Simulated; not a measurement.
Intended: C2H6NO (SMILES CC(N)=[OH+]), charge +1, singlet, geometry from GFN2-xTB, CCSD/STO-3G.

Here is a job for the program.
Input:
```yaml
crystal:
  periodic: [false, false, false]
  atoms:
    - {symbol: O, position_ang: [0.31859723, 1.28234604, 0.05551789]}
    - {symbol: C, position_ang: [0.04598869, 0.03047976, -0.00554695]}
    - {symbol: N, position_ang: [0.97130854, -0.89086621, -0.03924743]}
    - {symbol: C, position_ang: [-1.38335363, -0.33003445, -0.02103909]}
    - {symbol: H, position_ang: [0.72828983, -1.87241852, -0.08436555]}
    - {symbol: H, position_ang: [-1.96037592, 0.45421182, -0.50831116]}
    - {symbol: H, position_ang: [-1.56360514, -1.28823039, -0.49966096]}
    - {symbol: H, position_ang: [-1.74648276, -0.38863017, 1.00821425]}
    - {symbol: H, position_ang: [1.96303337, -0.67815473, -0.01499862]}
    - {symbol: H, position_ang: [1.25539266, 1.54784533, 0.08922707]}
basis:
  gaussian:
    orbitals_basis: STO-3G
total_charge: 1
magnetization: {spin_polarized: false}
correlation: {method: ccsd}
```

What the program printed (banner, timings and long lists left out):

```
Error: YAML parse error: error: line 16 column 5: unknown field `orbitals_basis`, expected one of orbitals, fitting, final_grid, nuclear_model, ghost_atoms, point_charges, symmetry_tolerance_ang, pivot_positions_ang, initial_orbitals, maximum_overlap, occupation
  --> <input>:16:5
   |
14 | basis:
15 |   gaussian:
16 |     orbitals_basis: STO-3G
   |     ^ unknown field `orbitals_basis`, expected one of orbitals, fitting, final_grid, nuclear_model, ghost_atoms, point_charges, symmetry_tolerance_ang, pivot_positions_ang, initial_orbitals, maximum_overlap, occupation
17 | total_charge: 1
18 | magnetization: {spin_polarized: false}
   |
```

Q: What went wrong, and how is it mended?

A: A key is misspelt. The program stops before any SCF cycle: `Error: YAML parse error: error: line 16 column 5: unknown field 'orbitals_basis', expected one of orbitals, fitting, final_grid, nuclear_model, ghost_atoms, point_charges, symmetry_tolerance_ang, pivot_positions_ang, initial_orbitals, maximum_overlap, occupati`. Mend: orbitals.
```diff
   gaussian:
-    orbitals_basis: STO-3G
+    orbitals: STO-3G
 total_charge: 1
```
The mended run converges to -205.95213 Eh.
